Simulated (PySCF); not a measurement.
A PySCF script (with the pyscf-properties extension) for the NMR shieldings of `InChI=1S/C5H7ClGe2S/c1-3-8(6,4-2)9-5-7/h1-2H,5H2,7H3`, on a GFN2-xTB geometry:

```python
import basis_set_exchange as bse
import numpy as np
from pyscf import gto, dft
from pyscf.prop import nmr

atoms = """
C     2.142400   -2.646792    0.155896
C     1.887931   -1.576417    0.641085
Ge    1.350866    0.099387    1.420002
Cl    2.171443    0.294673    3.346224
C     2.047052    1.473426    0.266937
C     2.402896    2.362282   -0.460574
S    -0.875194    0.218039    1.434354
C    -1.134279    0.010732   -0.367745
Ge   -3.076381    0.075574   -0.677604
H     2.393296   -3.578300   -0.267736
H     2.741987    3.132423   -1.094470
H    -0.711084   -0.944445   -0.677297
H    -0.617626    0.813621   -0.892874
H    -3.623948    1.383573   -0.223595
H    -3.355203   -0.090139   -2.138206
H    -3.751754   -1.018693    0.072962
"""
names = dict.fromkeys(["C", "Ge", "Cl", "S", "H"], "pcSseg-1")
basis = {el: gto.basis.parse(bse.get_basis(n, elements=[el], fmt="nwchem")) for el, n in names.items()}
mol = gto.M(atom=atoms, basis=basis, charge=0, verbose=0)
mf = dft.RKS(mol, xc="PBE0")
mf.grids.level = 2
mf.grids.alignment = dft.numint.BLKSIZE   # the property module wants whole blocks of grid points
mf.conv_tol = 1e-9
mf.kernel()

calc = nmr.RKS(mf)   # GIAO
C = mf.mo_coeff
Co = C[:, mf.mo_occ > 0]
resp = mf.gen_response(singlet=True, hermi=2)
def vind(x):   # induced exchange potential for any number of trial vectors
    d = np.einsum("pi,xij,qj->xpq", C, 2 * x.reshape(-1, C.shape[1], Co.shape[1]), Co, optimize=True)
    return np.einsum("xpq,pi,qj->xij", resp(d - d.transpose(0, 2, 1)), C, Co, optimize=True).ravel()
mo1, _ = nmr.rhf.solve_mo1(calc, with_cphf=vind)
sigma = calc.kernel(mo1)
for i, s in enumerate(sigma):   # ppm
    w = np.linalg.eigvalsh((s + s.T) / 2)
    print("%2d %-2s iso %8.1f  s11 %8.1f  s22 %8.1f  s33 %8.1f" % (i, mol.atom_pure_symbol(i), w.mean(), *w))
```

Task: Give the expected output.

Result: 
```
 0 C  iso     86.7  s11      1.1  s22      9.7  s33    249.4
 1 C  iso     98.7  s11     -1.3  s22      4.9  s33    292.4
 2 Ge iso   1340.3  s11   1250.4  s22   1299.4  s33   1471.1
 3 Cl iso    903.8  s11    846.7  s22    852.3  s33   1012.6
 4 C  iso     98.6  s11     -1.3  s22      4.9  s33    292.4
 5 C  iso     86.7  s11      1.1  s22      9.7  s33    249.3
 6 S  iso    578.1  s11    475.5  s22    501.0  s33    757.7
 7 C  iso    175.6  s11    165.1  s22    167.5  s33    194.2
 8 Ge iso   1552.7  s11   1481.1  s22   1499.4  s33   1677.7
 9 H  iso     29.7  s11     24.0  s22     24.6  s33     40.5
10 H  iso     29.7  s11     24.0  s22     24.6  s33     40.5
11 H  iso     29.5  s11     21.7  s22     30.9  s33     35.8
12 H  iso     29.5  s11     21.7  s22     30.9  s33     35.8
13 H  iso     28.1  s11     20.8  s22     23.8  s33     39.5
14 H  iso     27.8  s11     20.6  s22     22.4  s33     40.5
15 H  iso     28.1  s11     20.8  s22     23.8  s33     39.5
```

These numbers come from an equivalent density-fitted implementation of the same equations, which agrees with the script to about 0.01 ppm for H and up to a few tenths of a ppm for heavy atoms, so last digits may differ.

Relativistic effects, spin–orbit coupling among them, are left out; they matter for Ge and for the light atoms bonded to it.

Size and cost of the density-fitted run: 250 basis functions, 2.9 min wall time on 1 thread of an Intel Xeon, shared host; peak memory 1.2 GiB.
